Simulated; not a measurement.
A set of 12 reactions (ligand exchange), with CCSD(T)/CBS values in kJ/mol:

```tsv
reaction	ΔE
`[SiH3][N]([SiH3])[GeH3]` + `[OH][Ge][Cl]` → `[SiH3][O][Ge][Cl]` + `[SiH3][NH][GeH3]`	-35.5
`O[SiH2][SiH3]` + `O[SiH3]` → `[SiH3]O[SiH2][SiH3]` + H₂O	-23.9
`C=C(N)[SiH2][SiH3]` + `C=C(O)Cl` → `C=C(Cl)O[SiH3]` + `C=C(N)[SiH3]`	-85.3
`N[Si](F)([SiH3])Cl` + `N=CCF` → `FC/C=N\[SiH3]` + `N[SiH](F)Cl`	-33.3
`[CH3][AlH][O]CS` + HBr → `[CH3][AlH][Br]` + `OCS`	-7.8
`[CH3][AlH][O][SiH2][GaH2]` + H₂Se → `[GaH2][SeH]` + `[CH3][AlH][O][SiH3]`	-115.4
`[F][Ge]([F])([F])[Cl]` + H–F → `[F][Ge]([F])([F])[F]` + HCl	14.3
`F[SiH2][SiH2]Cl` + `N[SiH](O)O` → `O[SiH](O)N[SiH2]Cl` + `F[SiH3]`	-85.1
`OC[SiH2]F` + `[AsH3]` → `OC[SiH2][AsH2]` + H–F	97.3
`B[Si](O)([SiH3])Cl` + `[CH3][GeH]([NH2])[F]` → `B[NH][GeH]([CH3])[F]` + `O[SiH]([SiH3])Cl`	-172.8
`C#CO[SiH2]F` + `BC(=C)O` → `BC(=C)O[SiH2]F` + `C#CO`	7.2
`CO[SiH2]S[SiH2]F` + `NBO` → `NBO[SiH2]F` + `CO[SiH2]S`	-42.3
```

Computed with an electronic-structure code on PBE0-D4/def2-TZVP structures; ΔE is electronic, products minus reactants. CCSD(T)/CBS adds triple-zeta CCSD(T) − MP2 to the extrapolated MP2 energy (def2 sets, frozen cores). This one scheme is used for every species. Functionals use def2-TZVPP. For As, Br, Ga, Ge, Se outer-core shells are correlated without core-valence functions, which leaves a few kJ/mol of doubt a bond. Scalar relativity is left out up to krypton. Each species was taken in one conformer, which may not be the lowest. Close contacts that the SMILES don't draw, and that count in the energies: S···Al 2.56 Å in `[CH3][AlH][O]CS`; Cl···B 2.33 Å in `B[Si](O)([SiH3])Cl`.

(1) Give the mean, mean absolute and largest difference (level minus CCSD(T)/CBS, kJ/mol) for: PBE-D4, r2SCAN-D4, ωB97M-V, B2PLYP, PBE, r2SCAN, PBE0, MP2/def2-TZVPP, SCS-MP2/def2-TZVPP, CCSD/def2-TZVPP, HF/def2-QZVPP, MP2/def2-QZVPP, SCS-MP2/def2-QZVPP, HF/CBS(def2). (An estimate is asked.)

The largest T1 diagnostic in the set is 0.014, for `[OH][Ge][Cl]` (customary mark 0.02).

CCSD(T)/CBS is a level of theory with its own doubt, and the functionals carry their triple-zeta basis error, so these figures describe this set and don't rank the functionals.

Results:

(1) The calculation gave: 
```json
{"level": "PBE-D4", "mean": "10.9", "mean absolute": "12.6", "largest": "25.1"}
{"level": "r2SCAN-D4", "mean": "4.5", "mean absolute": "5.2", "largest": "12.3"}
{"level": "ωB97M-V", "mean": "0.4", "mean absolute": "3.1", "largest": "8.2"}
{"level": "B2PLYP", "mean": "-1.2", "mean absolute": "5.1", "largest": "13.3"}
{"level": "PBE", "mean": "10.6", "mean absolute": "11.2", "largest": "24.8"}
{"level": "r2SCAN", "mean": "4.4", "mean absolute": "5.4", "largest": "11.9"}
{"level": "PBE0", "mean": "6.4", "mean absolute": "7.2", "largest": "17.5"}
{"level": "MP2/def2-TZVPP", "mean": "-3.1", "mean absolute": "4.5", "largest": "-10.2"}
{"level": "SCS-MP2/def2-TZVPP", "mean": "-4.4", "mean absolute": "6.8", "largest": "-11.8"}
{"level": "CCSD/def2-TZVPP", "mean": "-2.0", "mean absolute": "3.6", "largest": "-8.8"}
{"level": "HF/def2-QZVPP", "mean": "-12.2", "mean absolute": "18.7", "largest": "-36.6"}
{"level": "MP2/def2-QZVPP", "mean": "-3.1", "mean absolute": "4.0", "largest": "-10.4"}
{"level": "SCS-MP2/def2-QZVPP", "mean": "-4.4", "mean absolute": "6.2", "largest": "-12.5"}
{"level": "HF/CBS(def2)", "mean": "-12.3", "mean absolute": "18.8", "largest": "-36.8"}
```

Wall-clock times of runs on species here (2 to 14 atoms): PBE-D4/def2-TZVPP single point (47 runs), 0.2 to 14 s each on 2 to 4 threads, plus one NVIDIA H100 GPU for 3 of the runs; r2SCAN-D4/def2-TZVPP single point (47 runs), 0.45 to 18 s each on 2 to 4 threads, plus one NVIDIA H100 GPU for 3 of the runs; wB97M-V/def2-TZVPP single point (47 runs), 0.55 to 36 s each on 2 to 4 threads, plus one NVIDIA H100 GPU for 3 of the runs; CCSD(T)/def2-QZVPP single point (15 runs), 0.75 s to 2.5 min each on 2 to 4 threads, plus one NVIDIA H100 GPU for 7 of the runs; PBE0-D4/def2-TZVP relaxation (47 runs), 0.65 s to 3.6 min each on 2 to 4 threads, plus one NVIDIA H100 GPU for 4 of the runs; PBE0-D4/def2-TZVP vibrational analysis (39 runs), 0.8 s to 6.5 min each on 2 to 4 threads, plus one NVIDIA H100 GPU for 2 of the runs. They ran on various AMD EPYC, Arm Neoverse and Intel Xeon processors (where recorded). Some hosts and some GPUs were shared, and the program was a development build.
